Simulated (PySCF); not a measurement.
**Magnetisability: `[PH3]->[Zn](<-[PH3])([N]=C=S)[N]=C=S`, C2H6N2P2S2Zn**

Geometry:
| atom | x (Å) | y (Å) | z (Å) |
| --- | --- | --- | --- |
| Zn1 | 0.421 | 0.033 | 0.296 |
| N2 | -0.001 | 0.117 | 2.054 |
| C3 | -0.287 | 0.163 | 3.202 |
| S4 | -0.708 | 0.223 | 4.707 |
| N5 | 1.921 | 0.030 | -0.718 |
| C6 | 2.903 | 0.046 | -1.380 |
| S7 | 4.173 | 0.063 | -2.293 |
| P8 | -0.920 | 1.993 | -0.711 |
| H9 | -0.407 | 3.231 | -0.388 |
| H10 | -2.225 | 2.298 | -0.390 |
| H11 | -1.032 | 2.239 | -2.063 |
| P12 | -0.767 | -2.128 | -0.461 |
| H13 | -0.155 | -3.276 | -0.006 |
| H14 | -0.876 | -2.541 | -1.772 |
| H15 | -2.041 | -2.491 | -0.079 |

Level of theory: GIAO BLYP/def2-SVP (def2-TZVP on Zn) magnetisability, rotational g tensor and spin-rotation constants, non-relativistic, gas phase in PySCF. Geometry: GFN2-xTB.

Problem. How diamagnetic is it, and how anisotropic?

Solution. Isotropic -2294 × 10⁻³⁰ J/T², or -138.1 × 10⁻⁶ cm³/mol; principal values -2484, -2233, -2165 × 10⁻³⁰ J/T², anisotropy 291 × 10⁻³⁰ J/T² (root of half the summed squared differences of the principal values). The susceptibility is in cgs units.

Problem. Split it along the inertial axes a, b, c into diamagnetic and paramagnetic parts about the centre of mass, with the quadrupole moment.

Solution. 
```tsv
axis	χ (10⁻⁶ cm³/mol)	diamagnetic (10⁻⁶ cm³/mol)	paramagnetic (10⁻⁶ cm³/mol)	summed x² of all electrons (Å²)	quadrupole Θ (D Å)
a	-149.6	-1704.2	1554.7	746.1	-44.09
b	-134.5	-3962.2	3827.7	213.9	+14.54
c	-130.4	-4073.1	3942.7	187.8	+29.55
```
Anisotropies 2χaa − χbb − χcc = -34.3 and 2χbb − χaa − χcc = +11.0 × 10⁻⁶ cm³/mol. Θ is traceless in Buckingham's convention.

Problem. And the rotational g tensor?

Solution. 
```
axis  rotational constant (GHz)        g  nuclear part  electronic part
   a                     0.7442  +0.0032        0.5467          -0.5435
   b                     0.2897  -0.0055        0.5154          -0.5209
   c                     0.2799  -0.0070        0.5113          -0.5184
```
Asymmetric top; isotopes 12C, 1H, 14N, 31P, 32S, 64Zn; no vibrational averaging.

The PySCF run behind this (15 atoms in its input) took 97 s on one thread of AMD EPYC 7R43, with a peak memory of 1.2 GiB. The host was shared with other jobs, which can slow a run.
